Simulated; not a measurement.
The numbers below are computed, except where a source is named.
The nobelium ion No2+, configuration [Rn] 5f14. Level of theory: Dirac Kohn-Sham, LDA (Slater exchange, Perdew-Wang correlation), spin-unpolarised, spherical densities, finite nucleus; Fermi nuclear charge, rms radius 5.9 fm (estimated from 0.836 A^(1/3) + 0.57 fm) (a radial shooting solver on a logarithmic mesh with Libxc functionals).

Radial electron density D(r) = 4 pi r^2 rho(r):

```
   r/bohr * D(r) (the largest magnitude, 201, reaches the edge; | marks zero)
0.0006743 |      *
0.0009286 |         *
 0.001269 |              *
 0.001733 |                   *
 0.002368 |                          *
 0.003261 |                                  *
 0.004455 |                                         *
 0.006086 |                                             *
 0.008314 |                                             *
  0.01145 |                                         *
  0.01564 |                                       *
  0.02137 |                                           *
  0.02943 |                                                    *
   0.0402 |                                                     *
  0.05493 |                                              *
  0.07504 |                                               *
   0.1033 |                                                      *
   0.1412 |                                          *
   0.1929 |                                    *
   0.2635 |                                        *
   0.3628 |                       *
   0.4957 |              *
   0.6772 |             *
   0.9252 |        *
    1.274 |    *
    1.741 | *
    2.378 |*
    3.275 *
    4.474 *
    6.112 *
```

D(r) has 5 maxima, at r = 0.00714, 0.0359, 0.103, 0.245, 0.546 bohr, and minima at 0.0155, 0.0634, 0.178, 0.520 bohr, inside which lie 2.14, 10.76, 30.31, 64.57 electrons.

Cost: the calculation behind this took 0.2 s on one thread of AMD EPYC 7R43. The host was shared with other jobs.
